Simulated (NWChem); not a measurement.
```json
[
 {"": "A", "SMILES": "C[C@H]([SiH3])C#N", "formula": "C3H7NSi", "geometry optimised at": "B3LYP/6-31G* (spherical d)"},
 {"": "B", "SMILES": "C([SiH2]O)(=O)O", "formula": "CH4O3Si", "geometry optimised at": "PBE0/def2-SVP"},
 {"": "C", "SMILES": "F[Si@H](O)[SiH2]Cl", "formula": "Si2H4OClF", "geometry optimised at": "PBE0/def2-SVP"},
 {"": "D", "SMILES": "O[SiH]1OCO1", "formula": "CH4O3Si", "geometry optimised at": "PBE0/def2-SVP"}
]
```

### Question
Rank by dipole moment, lowest first, as NWChem gives it at PBE/def2-TZVP. Flexible species stand in one conformer each, which need not be the lowest.

### Answer
D (0.99 D), C (1.33 D), B (1.86 D), A (3.99 D)
